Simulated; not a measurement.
`[F][Sn]([F])([F])[O][SiH3]` + `C[N](C)[Sn][Cl]` → `C[N](C)[Sn]([F])([F])[F]` + `[SiH3][O][Sn][Cl]`  (redistribution)

Calculated with an electronic-structure code (gas phase, PBE0-D4/def2-TZVP geometries, no zero-point term in ΔE). CCSD(T)/CBS adds triple-zeta CCSD(T) − MP2 to the extrapolated MP2 energy (def2 sets, frozen cores). Functionals use def2-TZVPP. B3LYP here is the variant with VWN-RPA as its local correlation; programs differ in this. Elements past krypton have def2 core potentials. For Sn outer-core shells are correlated without core-valence functions, which leaves a few kJ/mol of doubt a bond. One conformer a species, not always the lowest.

| level | ΔE (kcal/mol) |
| --- | --- |
| PBE-D4 | -3.7 |
| BLYP-D4 | -4.2 |
| PBE0-D4 | -3.9 |
| B3LYP-D4 | -4.4 |
| r2SCAN0-D4 | -3.7 |
| revPBE | -4.0 |
| CCSD/def2-SVP | -3.7 |
| SCS-MP2/def2-TZVPP | -3.3 |

Q: What does CCSD(T)/CBS give? (Estimate.)

A: The calculation gave: -3.4 kcal/mol. The listed levels differ from it by -0.3, -0.8, -0.5, -1.0, -0.3, -0.6, -0.3, 0.1 kcal/mol.

Largest T1 diagnostic among the species: 0.017.

Leaving LDA and LC-ωPBE aside and taking each functional with its dispersion term where it has one, the values, not all of them listed here, spread over 1.8 kcal/mol, from ωB97X-V to PBE-QIDH. LDA lies +0.9 kcal/mol from PBE without D4. In def2-TZVPP, CCSD(T) changes the Hartree–Fock value by +2.0 kcal/mol (the triples alone add +0.7 kcal/mol) and MP2 changes it by +2.2 kcal/mol.

CCSD(T)/CBS has its own doubt, a few kJ/mol and more with outer-core shells, so smaller differences from it don't rank the levels.

Wall times of runs on species here (7 to 13 atoms): LC-wPBE/def2-TZVPP single point (3 runs), 2.2 to 8 s each on 2 to 8 threads, plus one NVIDIA H100 GPU for one of the runs; CCSD(T)/def2-TZVPP single point (4 runs), 26 s to 4.9 min each on 2 to 8 threads, plus one NVIDIA H100 GPU for one of the runs. They ran on various AMD EPYC and Arm Neoverse processors (where recorded). Some hosts and some GPUs were shared with other jobs. The program was a development build.
